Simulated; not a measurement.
GaEt3 (C6H15Ga). The state is a singlet with charge 0. Geometry PBE-D4/def2-SVP; atoms count from 1.

```xyz
22

C    -1.038    1.082    0.626
C    -0.316    1.935    1.681
C     1.339   -1.404    0.785
C     0.735   -1.892    2.110
C     0.141   -0.386   -2.310
C    -0.807    0.557   -3.057
Ga    0.137   -0.240   -0.316
H    -1.851    0.492    1.108
H    -1.543    1.727   -0.125
H    -1.008    2.619    2.220
H     0.182    1.310    2.452
H     0.474    2.573    1.232
H     2.255   -0.799    0.983
H     1.685   -2.260    0.166
H     1.456   -2.486    2.713
H     0.400   -1.048    2.750
H    -0.153   -2.539    1.949
H    -0.077   -1.451   -2.556
H     1.195   -0.238   -2.641
H    -0.754    0.432   -4.161
H    -1.867    0.395   -2.766
H    -0.584    1.624   -2.844
```

Another isomer (singlet) lies 0.38 eV lower at PBE0-D4/def2-TZVP; other spin states weren't run for this one.

Q: Estimate the Mulliken populations from the PBE0/def2-TZVP orbitals of the program.

A: 
```json
{"atom": "C1", "charge (e)": "-0.37"}
{"atom": "C2", "charge (e)": "-0.37"}
{"atom": "C3", "charge (e)": "-0.36"}
{"atom": "C4", "charge (e)": "-0.36"}
{"atom": "C5", "charge (e)": "-0.38"}
{"atom": "C6", "charge (e)": "-0.37"}
{"atom": "Ga7", "charge (e)": "0.40"}
{"atom": "H8", "charge (e)": "0.12"}
{"atom": "H9", "charge (e)": "0.13"}
{"atom": "H10", "charge (e)": "0.12"}
{"atom": "H11", "charge (e)": "0.12"}
{"atom": "H12", "charge (e)": "0.12"}
{"atom": "H13", "charge (e)": "0.12"}
{"atom": "H14", "charge (e)": "0.13"}
{"atom": "H15", "charge (e)": "0.12"}
{"atom": "H16", "charge (e)": "0.12"}
{"atom": "H17", "charge (e)": "0.12"}
{"atom": "H18", "charge (e)": "0.12"}
{"atom": "H19", "charge (e)": "0.13"}
{"atom": "H20", "charge (e)": "0.12"}
{"atom": "H21", "charge (e)": "0.12"}
{"atom": "H22", "charge (e)": "0.12"}
```
Mulliken values depend strongly on the basis.

Q: And the Mayer bond orders between heavy atoms (over 0.3)?

A: C1–C2 0.99 (1.54 Å); C1–Ga7 0.96 (2.00 Å); C3–C4 1.00 (1.54 Å); C3–Ga7 0.97 (2.00 Å); C5–C6 1.01 (1.53 Å); C5–Ga7 0.97 (2.00 Å).
